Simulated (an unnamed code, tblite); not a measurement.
Forces on InCl2(vinyl) (C2H3Cl2In) at its r2SCAN-D4/def2-SVP geometry. The state is a singlet with charge 0.

In the def2 sets In takes a core potential; there is no spin–orbit coupling. The xTB rows come from tblite.

GFN1-xTB (tblite), largest force 1.09 eV/Å:

```xyz
8
positions Å, forces eV/Å
In    0.378   -1.338    0.483    0.061   -0.398    0.229
Cl    1.585   -3.312    0.096    0.039   -0.094    0.013
Cl   -0.823   -1.354    2.507    0.006   -0.047    0.029
C     0.247    0.396   -0.739   -0.432    0.999   -0.113
C    -0.510    1.424   -0.333    0.300   -0.287   -0.262
H     0.795    0.437   -1.688   -0.212    0.067    0.301
H    -1.069    1.408    0.610    0.233    0.099   -0.468
H    -0.604    2.338   -0.937    0.005   -0.339    0.273
```

GFN2-xTB (tblite), largest force 2.01 eV/Å:

```
In 0.011 -1.061 0.861
Cl -0.140 0.248 0.030
Cl 0.185 -0.005 -0.305
C -0.595 1.839 -0.539
C 0.423 -0.501 -0.291
H -0.189 -0.070 0.375
H 0.272 -0.049 -0.409
H 0.033 -0.401 0.278
```

PBE0-D4/def2-TZVP (unnamed code), largest force 0.42 eV/Å:

```
In -0.004 -0.118 0.100
Cl -0.215 0.354 0.069
Cl 0.197 -0.010 -0.322
C -0.196 0.308 0.068
C 0.192 -0.246 -0.116
H -0.194 0.003 0.323
H 0.189 0.008 -0.318
H 0.031 -0.299 0.197
```

Wall-clock times with 8 atoms in the input: PBE0-D4/def2-TZVP single point in the unnamed code, 6 s on 2 threads, on AMD EPYC 7R13. The hosts were shared, so the times are rough. The unnamed code was a development build.
